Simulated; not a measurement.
A structure relaxed at r2SCAN-D4/def2-SVP, charge 0, singlet:

```xyz
13

In   -0.0051    0.0020   -0.0034
C    -0.8445    0.1751    2.0007
H    -0.7380    1.1899    2.4114
H    -0.3399   -0.5329    2.6785
H    -1.9137   -0.0916    1.9871
C    -0.1665   -1.8792   -1.0921
H     0.8399   -2.2889   -1.2786
H    -0.6373   -1.7099   -2.0740
H    -0.7536   -2.6295   -0.5422
C     1.0052    1.7063   -0.9118
H     1.3433    1.4934   -1.9365
H     1.8805    1.9884   -0.3039
H     0.3296    2.5768   -0.9351
```

Q: Give its formula, name or SMILES.

A: InMe3 (C₃H₉In).

Q: Summarise the bond lengths by kind (pairs closer than 1.2 times the sum of covalent radii, bridged metal pairs left out).

A: 3 × C–In 2.18 Å; 9 × C–H 1.10 Å.

In the def2 sets In takes a core potential; there is no spin–orbit coupling.

The r2SCAN-D4/def2-SVP relaxation behind this (13 atoms in its input) took 9.5 s of wall time on 4 threads of AMD EPYC 7R43. The host was shared, so the time is rough. The program was a development build.
